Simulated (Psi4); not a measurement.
H$_{3}$BCl$_{2}$OSi (SMILES [SiH3]OB(Cl)Cl), singlet, at a GFN2-xTB geometry.

Here is a job for Psi4.
```
memory 2 GB

molecule {
0 1
  B     0.00335835    0.06014520    0.48001600
  Cl   -0.46635317   -0.71762729    1.95747438
  Cl    0.77651618    1.62152095    0.57308637
  O    -0.22201043   -0.51885801   -0.66361242
  Si   -0.20591187   -0.66870573   -2.29447209
  H     0.45328283    0.49451383   -2.88360965
  H    -1.62644918   -0.74278325   -2.61769739
  H     0.54245282   -1.90590461   -2.48679731
}

set basis def2-svp
set freeze_core true

energy('ccsd')
print_variables()
```

Problem. Estimate the total energy that CCSD/def2-SVP (Psi4) returns for this input.

Solution. -1309.618192 Ha

Problem. Estimate the nuclear repulsion energy that CCSD/def2-SVP returns for this input.

Solution. 320.3951 Eh

Problem. What is the computed number of basis functions (CCSD/def2-SVP)?

Solution. 97

Problem. What coupled-cluster correlation energy (without the perturbative part) does CCSD/def2-SVP give?

Solution. -0.6713 Eh

Problem. Give the MP2 correlation energy at the level CCSD/def2-SVP.

Solution. -0.6231 Eh
